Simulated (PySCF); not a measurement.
BiBr2 (SMILES [Br][Bi+][Br]), charge +1, singlet, geometry from GFN2-xTB (such geometries of metal compounds can be far from the true shape) (core potentials on Bi). Base run: PySCF with DF-CAMB3LYP/def2-TZVP.

Here is a job for PySCF.
```python
from pyscf import gto, scf, dft

mol = gto.Mole()
mol.atom = '''
    Bi    0.671282    0.356821    0.221934
    Br   -1.134302    0.941785   -1.434148
    Br   -0.457595   -1.787960    0.907847
'''
mol.basis = 'def2-tzvp'
mol.ecp = {'Bi': 'def2-tzvp'}
mol.charge = 1
mol.spin = 0
mol.verbose = 4
mol.build()

mf = dft.RKS(mol)
mf.xc = 'camb3lyp'
mf = mf.density_fit(auxbasis='def2-universal-jkfit')
mf.kernel()
mf.analyze()
```

Each row names what was changed in the base input (with any setting that the change needs).

| change | ΔE vs base (eV) | <S^2> | SCF cycles |
|---|---|---|---|
| base | 0.00 | 0.000 | 12 |
| charge = 2; multiplicity = 4 | 18.77 | 3.768 | 17 |
| charge = 2; multiplicity = 4; reference = restricted open-shell | 18.88 | 3.750 | 16 |
| charge = 2; multiplicity = 2 | 15.63 | 0.768 | 15 |
| charge = 1; multiplicity = 3 | 2.19 | 2.016 | 14 |
| charge = 1; multiplicity = 5 | 8.13 | 6.017 | 18 |
| reference = unrestricted | 0.00 | 0.000 | 12 |
| charge = 1; multiplicity = 3; reference = restricted open-shell | 2.28 | 2.000 | 14 |
| charge = 3; multiplicity = 1 | 38.48 | 0.000 | 14 |
| charge = 0; multiplicity = 2; reference = restricted open-shell | -8.08 | 0.750 | 11 |
| charge = 0; multiplicity = 2 | -8.10 | 0.753 | 13 |
| charge = 2; multiplicity = 2; reference = restricted open-shell | 15.71 | 0.750 | 14 |

Open shells are given as the SCF converged; they aren't shown to be the lowest states, and a large step between rows can be another state.

All states are at the same geometry, so the differences are vertical. Another spin state of an ion may lie lower. Anions depend strongly on diffuse functions, and one that lies above the neutral species isn't bound at this level. A row whose <S^2> is well above S(S+1) is a mixture of spin states.
